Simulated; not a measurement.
A set of 12 reactions (redistribution), with CCSD(T)/CBS values in kJ/mol:

```
                                                                                           reaction      ΔE
                            `[CH3][SnH2][SiH2]N` + `C[SiH2]OP` → `N[SiH2]OP` + `C[SiH2][SnH2][CH3]`   -26.4
`[AlH2][SiH]([SiH3])[SiH3]` + `O[SiH](Cl)[GeH3]` → `[AlH2][SiH]([SiH3])Cl` + `O[SiH]([SiH3])[GeH3]`    43.0
                          `N[SiH]([SiH3])BF` + `CB([SiH3])Cl` → `CB([SiH3])[SiH3]` + `N[SiH](Cl)BF`     1.4
                                 `[SH][In]([SH])[SH]` + `CB(N)S` → `[CH3][In]([SH])[SH]` + `NB(S)S`    48.5
                       `[CH3][GeH]([OH])[BH]O` + `FC(S)[TeH]` → `[CH3][GeH]([OH])[TeH]` + `OBC(F)S`  -155.7
                    `N[SiH2][CH2][GeH2][NH2]` + `[SiH3]SS` → `N[SiH2]SS` + `[NH2][GeH2][CH2][SiH3]`    -4.6
                          `N[SiH2]N[SiH2]Cl` + `[CH3][Mg][F]` → `C[SiH2]N[SiH2]Cl` + `[NH2][Mg][F]`    -3.5
                                                    `CNB(N)O` + `C#CB(C)F` → `CNB(C)N` + `C#CB(O)F`   -29.3
                                    `O=C=[N][GeH]([F])[Cl]` + `BI` → `[F][GeH]([Cl])[I]` + `BN=C=O`   -64.0
                      `[CH3][SnH2][SiH2]N` + `F[SiH2][SeH]` → `[CH3][SnH2][SiH2]F` + `N[SiH2][SeH]`    -2.6
                           `B[SiH2][SiH2][SiH3]` + `[OH][InH2]` → `B[SiH2][InH2]` + `O[SiH2][SiH3]`   -73.2
                                        `NB(O)CF` + `OC[SiH2][SiH3]` → `NB(O)CO` + `FC[SiH2][SiH3]`     7.3
```

Program: an electronic-structure code. Geometries: PBE0-D4/def2-TZVP. ΔE: electronic, gas phase. CCSD(T)/CBS is the MP2 limit (def2-TZVPP, def2-QZVPP) plus CCSD(T) − MP2 in def2-TZVPP, frozen cores. This one scheme is used for every species. Functionals use def2-TZVPP. B3LYP here is the variant with VWN-RPA as its local correlation; programs differ in this. def2 core potentials past Kr. For Ge, I, In, Mg, Se, Sn, Te outer-core shells are correlated without core-valence functions, which leaves a few kJ/mol of doubt a bond. Scalar relativity is left out up to krypton. Each species was taken in one conformer, which may not be the lowest.

Task: Give the mean, mean absolute and largest difference (level minus CCSD(T)/CBS, kJ/mol) for: r2SCAN-D4, PBE0-D4, B3LYP-D4, ωB97X-V, ωB97M-V, PBE, PBE0, B3LYP, HF/def2-TZVPP, SCS-MP2/def2-TZVPP, CCSD/def2-TZVPP, HF/def2-QZVPP, HF/CBS(def2), MP2/CBS(def2). (An estimate is asked.)

Result: Computed: 
```csv
level,mean,mean absolute,largest
r2SCAN-D4,-1.3,3.3,-11.3
PBE0-D4,-1.3,2.7,-12.6
B3LYP-D4,-1.2,3.1,-17.1
ωB97X-V,-0.1,2.5,10.7
ωB97M-V,-1.8,2.4,-8.7
PBE,-0.8,3.7,-16.5
PBE0,-1.4,3.2,-12.9
B3LYP,-1.3,3.8,-17.5
HF/def2-TZVPP,0.6,8.2,26.6
SCS-MP2/def2-TZVPP,-0.1,1.7,6.3
CCSD/def2-TZVPP,0.5,1.5,6.9
HF/def2-QZVPP,0.4,8.3,26.6
HF/CBS(def2),0.4,8.3,26.6
MP2/CBS(def2),-1.8,2.5,-10.5
```

The largest T1 diagnostic in the set is 0.017, for `BN=C=O` (customary mark 0.02).

CCSD(T)/CBS is a level of theory with its own doubt, and the functionals carry their triple-zeta basis error, so these figures describe this set and don't rank the functionals.

Wall times of runs on species here (4 to 15 atoms): PBE0-D4/def2-TZVPP single point (47 runs), 0.55 to 7.5 s each on 2 to 4 threads, plus one NVIDIA H100 GPU for 3 of the runs; B3LYP-D4/def2-TZVPP single point (47 runs), 0.75 to 11 s each on 2 to 4 threads, plus one NVIDIA H100 GPU for 3 of the runs; B97M-V/def2-TZVPP single point (29 runs), 2.5 to 21 s each on 2 to 4 threads, plus one NVIDIA H100 GPU for one of the runs; CCSD(T)/def2-QZVPP single point (4 runs), 5 to 50 s each on 2 to 4 threads, plus one NVIDIA H100 GPU for 2 of the runs; PBE0-D4/def2-TZVP relaxation (47 runs), 3.9 s to 4.2 min each on 2 to 4 threads, plus one NVIDIA H100 GPU for 3 of the runs; CCSD(T)/def2-TZVPP single point (47 runs), 2.2 s to 8.1 min each on 2 to 4 threads, plus one NVIDIA H100 GPU for 5 of the runs. They ran on various AMD EPYC, Arm Neoverse and Intel Xeon processors (where recorded). Some hosts and some GPUs were shared, and the program was a development build.
